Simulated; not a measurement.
# Nudged elastic band run: H9NO3Si2

Input:

```yaml
crystal:
  periodic: [false, false, false]
  atoms:
    - { symbol: Si, position_ang: [-0.223102, -0.258818, 0.168913] }
    - { symbol: Si, position_ang: [-0.178601, -0.144976, 2.509068] }
    - { symbol: H, position_ang: [-1.100861, -1.181526, 3.078614] }
    - { symbol: H, position_ang: [1.197452, -0.442107, 3.013162] }
    - { symbol: H, position_ang: [-0.617245, 1.186774, 3.022347] }
    - { symbol: O, position_ang: [1.273618, -0.235933, -0.553792] }
    - { symbol: H, position_ang: [1.585479, -1.088638, -0.874652] }
    - { symbol: O, position_ang: [-1.049891, 1.091309, -0.323997] }
    - { symbol: H, position_ang: [-0.996604, 1.293884, -1.265405] }
    - { symbol: O, position_ang: [-0.884324, -1.683665, -0.379767] }
    - { symbol: H, position_ang: [-1.702421, -1.975849, 0.032265] }
    - { symbol: "N", position_ang: [1.721693, 2.446536, 1.07532] }
    - { symbol: H, position_ang: [2.06874, 1.626421, 0.579676] }
    - { symbol: H, position_ang: [0.739042, 2.543825, 0.825332] }
    - { symbol: H, position_ang: [1.764426, 2.247365, 2.072416] }
basis:
  gaussian: { orbitals: def2-SVP }
hamiltonian:
  xc: pbe0
neb:
  order_check: false
  images: 5
  f_tol: 0.03
  max_iterations: 60
  final_atoms:
    - { symbol: Si, position_ang: [0.25141073, 0.76631176, -0.49990211] }
    - { symbol: Si, position_ang: [0.04377801, -0.79619729, 3.48078526] }
    - { symbol: H, position_ang: [-1.18248151, -1.42925201, 2.92252551] }
    - { symbol: H, position_ang: [1.19314634, -0.94524417, 2.53526677] }
    - { symbol: H, position_ang: [0.41860114, -1.50415009, 4.74471032] }
    - { symbol: O, position_ang: [1.27508301, -0.5286029, -0.37610042] }
    - { symbol: H, position_ang: [1.34651111, -0.9125028, 0.50405021] }
    - { symbol: O, position_ang: [-0.59030342, 0.58182998, -1.90822822] }
    - { symbol: H, position_ang: [-0.64863227, -0.33102471, -2.20495541] }
    - { symbol: O, position_ang: [-0.65680763, 0.66876062, 0.89511916] }
    - { symbol: H, position_ang: [-1.21314762, 1.4355213, 1.06381238] }
    - { symbol: "N", position_ang: [0.90039035, 2.3405679, -0.604705] }
    - { symbol: H, position_ang: [1.46186626, 2.73109103, 0.1417791] }
    - { symbol: H, position_ang: [1.17335901, 2.70358021, -1.51022389] }
    - { symbol: H, position_ang: [-0.17537251, 0.64391318, 3.79556635] }
  initial_path:
    images:
      - { positions_ang: [[-0.223102, -0.258818, 0.168913], [-0.178601, -0.144976, 2.509068], [-1.100861, -1.181526, 3.078614], [1.197452, -0.442107, 3.013162], [-0.617245, 1.186774, 3.022347], [1.273618, -0.235933, -0.553792], [1.585479, -1.088638, -0.874652], [-1.049891, 1.091309, -0.323997], [-0.996604, 1.293884, -1.265405], [-0.884324, -1.683665, -0.379767], [-1.702421, -1.975849, 0.032265], [1.721693, 2.446536, 1.07532], [2.06874, 1.626421, 0.579676], [0.739042, 2.543825, 0.825332], [1.764426, 2.247365, 2.072416]] }
      - { positions_ang: [[-0.14843956, -0.17371769, 0.1130197], [-0.11520112, -0.09724887, 2.52978206], [-1.16591683, -0.92914789, 3.07385893], [1.14320471, -0.60280952, 3.02709725], [-0.31076011, 1.23925013, 3.03373165], [1.37661817, -0.1520575, -0.55745416], [1.69374549, -1.03659202, -0.81050464], [-0.96980446, 1.17991269, -0.40123302], [-1.25287697, 1.23403847, -1.10158999], [-0.84812502, -1.58393325, -0.43784764], [-1.54205116, -1.93561156, 0.0950003], [1.5126766, 2.19343989, 0.93822879], [2.03097439, 1.60356611, 0.80943405], [0.75296893, 2.58324085, 0.68038759], [1.44038793, 1.90227217, 1.98758914]] }
      - { positions_ang: [[-0.07377712, -0.08861738, 0.05712639], [-0.05180123, -0.04952174, 2.55049612], [-1.23097265, -0.67676978, 3.06910386], [1.08895741, -0.76351204, 3.0410325], [-0.00427522, 1.29172625, 3.0451163], [1.47961834, -0.06818199, -0.56111631], [1.80201199, -0.98454604, -0.74635727], [-0.88971791, 1.26851639, -0.47846904], [-1.50914994, 1.17419295, -0.93777499], [-0.81192605, -1.48420151, -0.49592829], [-1.38168132, -1.89537413, 0.15773559], [1.30366019, 1.94034377, 0.80113758], [1.99320879, 1.58071123, 1.03919209], [0.76689587, 2.62265669, 0.53544319], [1.11634986, 1.55717934, 1.90276228]] }
      - { positions_ang: [[0.00088532, -0.00351706, 0.00123309], [0.01159865, -0.00179461, 2.57121018], [-1.29602848, -0.42439167, 3.06434879], [1.03471012, -0.92421456, 3.05496775], [0.30220967, 1.34420238, 3.05650095], [1.58261851, 0.01569351, -0.56477847], [1.91027848, -0.93250007, -0.68220991], [-0.80963137, 1.35712008, -0.55570507], [-1.76542291, 1.11434742, -0.77395998], [-0.77572707, -1.38446976, -0.55400893], [-1.22131147, -1.85513669, 0.22047089], [1.09464379, 1.68724766, 0.66404636], [1.95544318, 1.55785634, 1.26895014], [0.7808228, 2.66207254, 0.39049878], [0.79231178, 1.21208651, 1.81793541]] }
      - { positions_ang: [[0.08439379, 0.25309254, -0.16581198], [0.02232511, -0.26659551, 2.87440187], [-1.25817949, -0.75934512, 3.01707437], [1.08752219, -0.93122443, 2.88173409], [0.34100683, 0.39475156, 3.61923741], [1.48010668, -0.16573863, -0.50188578], [1.72235602, -0.92583431, -0.28678987], [-0.73652205, 1.09869005, -1.00654612], [-1.39315936, 0.63255671, -1.25095846], [-0.73608726, -0.70005963, -0.07096623], [-1.21859019, -0.7582507, 0.50158472], [1.02989264, 1.90502107, 0.24112924], [1.79091754, 1.94893457, 0.89322646], [0.9116682, 2.67590843, -0.24307544], [0.46975035, 1.0226954, 2.47714572]] }
      - { positions_ang: [[0.16790226, 0.50970215, -0.33285704], [0.03305156, -0.5313964, 3.17759356], [-1.2203305, -1.09429856, 2.96979994], [1.14033426, -0.9382343, 2.70850043], [0.37980398, -0.55469927, 4.18197386], [1.37759484, -0.34717076, -0.4389931], [1.53443357, -0.91916856, 0.10863017], [-0.66341274, 0.84026001, -1.45738717], [-1.02089582, 0.150766, -1.72795693], [-0.69644744, -0.01564951, 0.41207646], [-1.2158689, 0.3386353, 0.78269855], [0.9651415, 2.12279448, -0.18178788], [1.6263919, 2.3400128, 0.51750278], [1.04251361, 2.68974432, -0.87664967], [0.14718892, 0.83330429, 3.13635604]] }
      - { positions_ang: [[0.25141073, 0.76631176, -0.49990211], [0.04377801, -0.79619729, 3.48078526], [-1.18248151, -1.42925201, 2.92252551], [1.19314634, -0.94524417, 2.53526677], [0.41860114, -1.50415009, 4.74471032], [1.27508301, -0.5286029, -0.37610042], [1.34651111, -0.9125028, 0.50405021], [-0.59030342, 0.58182998, -1.90822822], [-0.64863227, -0.33102471, -2.20495541], [-0.65680763, 0.66876062, 0.89511916], [-1.21314762, 1.4355213, 1.06381238], [0.90039035, 2.3405679, -0.604705], [1.46186626, 2.73109103, 0.1417791], [1.17335901, 2.70358021, -1.51022389], [-0.17537251, 0.64391318, 3.79556635]] }
```

Command:

```bash
$ dft run input.yaml --threads 4 --pin off --max-ram 5120MiB --backend cpu --events-out ev --progress --plain --runs-dir out
```

Output, in part (warnings, iteration lines):

```
NEB end point (image 0): max|allowed force component| = 2.237e-2 eV/Å (the criterion of neb.relax_end_points is 1.000e-2)
NEB end point (image 6): max|allowed force component| = 1.068e-2 eV/Å (the criterion of neb.relax_end_points is 1.000e-2)
NEB iter   1: max|band force component| = 3.296e1 eV/Å  barrier→ = 20.5726 eV  barrier← = 21.3001 eV  Δτ_max = 0.2000 Å  (189 SCF iters)
NEB iter   2: max|band force component| = 1.492e1 eV/Å  barrier→ = 7.5464 eV  barrier← = 8.2739 eV  Δτ_max = 0.1993 Å  (146 SCF iters)
NEB iter   3: max|band force component| = 7.862e0 eV/Å  barrier→ = 2.8219 eV  barrier← = 3.5494 eV  Δτ_max = 0.2000 Å  (143 SCF iters)
NEB iter   4: max|band force component| = 3.811e0 eV/Å  barrier→ = 2.1102 eV  barrier← = 2.8377 eV  Δτ_max = 0.1995 Å  (140 SCF iters)
NEB iter   5: max|band force component| = 2.591e0 eV/Å  barrier→ = 2.4015 eV  barrier← = 3.1289 eV  Δτ_max = 0.2000 Å  (139 SCF iters)
NEB iter   6: max|band force component| = 2.605e0 eV/Å  barrier→ = 2.3049 eV  barrier← = 3.0324 eV  Δτ_max = 0.1920 Å  (137 SCF iters)
NEB iter   7: max|band force component| = 2.538e0 eV/Å  barrier→ = 2.5637 eV  barrier← = 3.2912 eV  Δτ_max = 0.2000 Å  (137 SCF iters)
NEB iter   8: max|band force component| = 2.407e0 eV/Å  barrier→ = 1.8952 eV  barrier← = 2.6227 eV  Δτ_max = 0.2000 Å  (139 SCF iters)
NEB iter   9: max|band force component| = 2.094e0 eV/Å  barrier→ = 1.1068 eV  barrier← = 1.8343 eV  Δτ_max = 0.1995 Å  (138 SCF iters)
NEB iter  10: max|band force component| = 1.528e0 eV/Å  barrier→ = 0.7057 eV  barrier← = 1.4331 eV  Δτ_max = 0.1981 Å  (138 SCF iters)
NEB iter  11: max|band force component| = 7.861e-1 eV/Å  barrier→ = 0.7132 eV  barrier← = 1.4407 eV  Δτ_max = 0.2000 Å  (138 SCF iters)
NEB iter  12: max|band force component| = 4.245e0 eV/Å  barrier→ = 0.6512 eV  barrier← = 1.3786 eV  Δτ_max = 0.1006 Å  (141 SCF iters)
NEB iter  13: max|band force component| = 6.469e-1 eV/Å  barrier→ = 0.3973 eV  barrier← = 1.1247 eV  Δτ_max = 0.2000 Å  (140 SCF iters)
NEB iter  14: max|band force component| = 3.701e-1 eV/Å  barrier→ = 0.2369 eV  barrier← = 0.9644 eV  CI = image 2  Δτ_max = 0.1993 Å  (140 SCF iters)
NEB iter  15: max|band force component| = 2.248e0 eV/Å  barrier→ = 0.6733 eV  barrier← = 1.4008 eV  CI = image 2  Δτ_max = 0.0996 Å  (139 SCF iters)
NEB iter  16: max|band force component| = 2.775e0 eV/Å  barrier→ = 0.9447 eV  barrier← = 1.6722 eV  CI = image 2  Δτ_max = 0.1886 Å  (137 SCF iters)
NEB iter  17: max|band force component| = 3.118e0 eV/Å  barrier→ = 1.1696 eV  barrier← = 1.8971 eV  CI = image 2  Δτ_max = 0.1957 Å  (142 SCF iters)
NEB iter  18: max|band force component| = 3.034e0 eV/Å  barrier→ = 1.3046 eV  barrier← = 2.0321 eV  CI = image 2  Δτ_max = 0.1972 Å  (137 SCF iters)
NEB iter  19: max|band force component| = 2.799e0 eV/Å  barrier→ = 1.4294 eV  barrier← = 2.1568 eV  CI = image 2  Δτ_max = 0.1961 Å  (140 SCF iters)
NEB iter  20: max|band force component| = 2.566e0 eV/Å  barrier→ = 1.4741 eV  barrier← = 2.2015 eV  CI = image 2  Δτ_max = 0.1947 Å  (133 SCF iters)
NEB iter  21: max|band force component| = 2.381e0 eV/Å  barrier→ = 1.4126 eV  barrier← = 2.1401 eV  CI = image 2  Δτ_max = 0.1945 Å  (136 SCF iters)
NEB iter  22: max|band force component| = 2.469e0 eV/Å  barrier→ = 1.3851 eV  barrier← = 2.1125 eV  CI = image 2  Δτ_max = 0.1940 Å  (133 SCF iters)
NEB iter  23: max|band force component| = 2.594e0 eV/Å  barrier→ = 1.2522 eV  barrier← = 1.9796 eV  CI = image 2  Δτ_max = 0.1934 Å  (135 SCF iters)
NEB iter  24: max|band force component| = 2.779e0 eV/Å  barrier→ = 1.0145 eV  barrier← = 1.7420 eV  CI = image 2  Δτ_max = 0.1934 Å  (135 SCF iters)
NEB iter  25: max|band force component| = 2.785e0 eV/Å  barrier→ = 0.7922 eV  barrier← = 1.5197 eV  CI = image 2  Δτ_max = 0.2000 Å  (135 SCF iters)
NEB iter  26: max|band force component| = 1.291e0 eV/Å  barrier→ = 0.3267 eV  barrier← = 1.0542 eV  CI = image 2  Δτ_max = 0.1958 Å  (132 SCF iters)
NEB iter  27: max|band force component| = 1.422e0 eV/Å  barrier→ = 0.2227 eV  barrier← = 0.9501 eV  CI = image 2  Δτ_max = 0.1015 Å  (128 SCF iters)
NEB iter  28: max|band force component| = 1.624e0 eV/Å  barrier→ = 0.2186 eV  barrier← = 0.9461 eV  CI = image 2  Δτ_max = 0.0990 Å  (135 SCF iters)
NEB iter  29: max|band force component| = 1.927e0 eV/Å  barrier→ = 0.2519 eV  barrier← = 0.9794 eV  CI = image 2  Δτ_max = 0.0995 Å  (129 SCF iters)
NEB iter  30: max|band force component| = 2.015e0 eV/Å  barrier→ = 0.2522 eV  barrier← = 0.9797 eV  CI = image 2  Δτ_max = 0.1967 Å  (132 SCF iters)
NEB iter  31: max|band force component| = 1.870e0 eV/Å  barrier→ = 0.2009 eV  barrier← = 0.9284 eV  CI = image 2  Δτ_max = 0.1948 Å  (138 SCF iters)
NEB iter  32: max|band force component| = 1.705e0 eV/Å  barrier→ = 0.2005 eV  barrier← = 0.9280 eV  CI = image 2  Δτ_max = 0.1955 Å  (130 SCF iters)
NEB iter  33: max|band force component| = 2.024e0 eV/Å  barrier→ = 0.4080 eV  barrier← = 1.1355 eV  CI = image 2  Δτ_max = 0.1965 Å  (132 SCF iters)
NEB iter  34: max|band force component| = 2.588e0 eV/Å  barrier→ = 0.6269 eV  barrier← = 1.3543 eV  CI = image 2  Δτ_max = 0.1953 Å  (138 SCF iters)
NEB iter  35: max|band force component| = 2.974e0 eV/Å  barrier→ = 0.9858 eV  barrier← = 1.7133 eV  CI = image 2  Δτ_max = 0.1993 Å  (138 SCF iters)
NEB iter  36: max|band force component| = 3.174e0 eV/Å  barrier→ = 1.3401 eV  barrier← = 2.0675 eV  CI = image 2  Δτ_max = 0.1994 Å  (137 SCF iters)
NEB iter  37: max|band force component| = 3.841e0 eV/Å  barrier→ = 1.7321 eV  barrier← = 2.4595 eV  CI = image 2  Δτ_max = 0.2000 Å  (143 SCF iters)
NEB iter  38: max|band force component| = 3.630e0 eV/Å  barrier→ = 1.6687 eV  barrier← = 2.3962 eV  CI = image 2  Δτ_max = 0.1995 Å  (135 SCF iters)
NEB iter  39: max|band force component| = 3.985e0 eV/Å  barrier→ = 1.7069 eV  barrier← = 2.4344 eV  CI = image 2  Δτ_max = 0.1510 Å  (131 SCF iters)
NEB iter  40: max|band force component| = 4.724e0 eV/Å  barrier→ = 1.9966 eV  barrier← = 2.7240 eV  CI = image 2  Δτ_max = 0.2000 Å  (140 SCF iters)
NEB iter  41: max|band force component| = 4.562e0 eV/Å  barrier→ = 2.0767 eV  barrier← = 2.8041 eV  CI = image 2  Δτ_max = 0.1973 Å  (127 SCF iters)
NEB iter  42: max|band force component| = 3.798e0 eV/Å  barrier→ = 1.7621 eV  barrier← = 2.4896 eV  CI = image 2  Δτ_max = 0.1939 Å  (139 SCF iters)
NEB iter  43: max|band force component| = 3.620e0 eV/Å  barrier→ = 1.5784 eV  barrier← = 2.3059 eV  CI = image 2  Δτ_max = 0.1971 Å  (133 SCF iters)
NEB iter  44: max|band force component| = 3.732e0 eV/Å  barrier→ = 1.5322 eV  barrier← = 2.2597 eV  CI = image 2  Δτ_max = 0.1920 Å  (135 SCF iters)
NEB iter  45: max|band force component| = 4.111e0 eV/Å  barrier→ = 1.5701 eV  barrier← = 2.2976 eV  CI = image 2  Δτ_max = 0.1993 Å  (138 SCF iters)
NEB iter  46: max|band force component| = 4.161e0 eV/Å  barrier→ = 1.5322 eV  barrier← = 2.2597 eV  CI = image 2  Δτ_max = 0.1915 Å  (138 SCF iters)
NEB iter  47: max|band force component| = 3.234e0 eV/Å  barrier→ = 1.3019 eV  barrier← = 2.0293 eV  CI = image 2  Δτ_max = 0.1986 Å  (136 SCF iters)
NEB iter  48: max|band force component| = 3.508e0 eV/Å  barrier→ = 1.3085 eV  barrier← = 2.0360 eV  CI = image 2  Δτ_max = 0.1999 Å  (134 SCF iters)
NEB iter  49: max|band force component| = 3.570e0 eV/Å  barrier→ = 1.2831 eV  barrier← = 2.0105 eV  CI = image 2  Δτ_max = 0.2000 Å  (131 SCF iters)
NEB iter  50: max|band force component| = 3.542e0 eV/Å  barrier→ = 1.2735 eV  barrier← = 2.0010 eV  CI = image 2  Δτ_max = 0.1985 Å  (133 SCF iters)
NEB iter  51: max|band force component| = 3.619e0 eV/Å  barrier→ = 1.3308 eV  barrier← = 2.0582 eV  CI = image 2  Δτ_max = 0.0998 Å  (133 SCF iters)
NEB iter  52: max|band force component| = 3.709e0 eV/Å  barrier→ = 1.3334 eV  barrier← = 2.0609 eV  CI = image 2  Δτ_max = 0.1007 Å  (128 SCF iters)
NEB iter  53: max|band force component| = 3.290e0 eV/Å  barrier→ = 1.2664 eV  barrier← = 1.9938 eV  CI = image 2  Δτ_max = 0.2000 Å  (132 SCF iters)
NEB iter  54: max|band force component| = 3.723e0 eV/Å  barrier→ = 1.1879 eV  barrier← = 1.9153 eV  CI = image 2  Δτ_max = 0.1982 Å  (135 SCF iters)
NEB iter  55: max|band force component| = 3.090e0 eV/Å  barrier→ = 1.0819 eV  barrier← = 1.8094 eV  CI = image 2  Δτ_max = 0.1738 Å  (135 SCF iters)
NEB iter  56: max|band force component| = 3.672e0 eV/Å  barrier→ = 1.4937 eV  barrier← = 2.2212 eV  CI = image 2  Δτ_max = 0.0873 Å  (133 SCF iters)
NEB iter  57: max|band force component| = 3.834e0 eV/Å  barrier→ = 1.4199 eV  barrier← = 2.1473 eV  CI = image 2  Δτ_max = 0.1751 Å  (133 SCF iters)
NEB iter  58: max|band force component| = 3.137e0 eV/Å  barrier→ = 1.2192 eV  barrier← = 1.9466 eV  CI = image 2  Δτ_max = 0.1942 Å  (133 SCF iters)
NEB iter  59: max|band force component| = 3.394e0 eV/Å  barrier→ = 1.1280 eV  barrier← = 1.8555 eV  CI = image 2  Δτ_max = 0.1944 Å  (134 SCF iters)
NEB iter  60: max|band force component| = 3.389e0 eV/Å  barrier→ = 1.4090 eV  barrier← = 2.1365 eV  CI = image 2  Δτ_max = 0.1955 Å  (131 SCF iters)
Error: NEB band did not converge after 60 iterations: max|band force component| = 3.39e0 eV/Å (threshold 3.0e-2); raise `neb.max_iterations` in a new run, which can start from the last band evaluated (`neb.initial_path`, with `crystal.atoms` and `neb.final_atoms` set to its first and last images), …
```

It did not converge within its limit. The band didn't meet its force threshold, so its energies are provisional: the largest band force was still 3.39 eV/Å, and over the last iterations the top moved between 1.13 and 1.41 eV. Neighbouring images lie up to 4.0 Å apart, so the band is torn or far too coarse. The orbitals stay closed-shell, which can raise the energy where a bond breaks towards radicals; this wasn't checked here.

Final band (atoms are numbered from 1 in the order of the input):

| image | path coordinate (Å) | energy (eV) | Si1–Si2 (Å) | N12–H15 (Å) | Si1–N12 (Å) |
| --- | --- | --- | --- | --- | --- |
| 0 | 0.00 | 0.00 | 2.34 | 1.02 | 3.45 |
| 1 | 3.21 | 0.03 | 2.34 | 1.02 | 3.55 |
| 2 | 6.42 | 1.41 | 2.30 | 0.97 | 2.45 |
| 3 | 10.40 | -0.60 | 3.94 | 2.82 | 1.70 |
| 4 | 14.38 | -0.67 | 4.34 | 3.00 | 1.71 |
| 5 | 18.36 | -0.69 | 4.38 | 3.17 | 1.70 |
| 6 | 22.34 | -0.73 | 4.28 | 4.84 | 1.71 |

The run took 10 min on 4 threads of AMD EPYC 7B13 (Zen 3), on a shared host, peak memory 0.41 GiB.
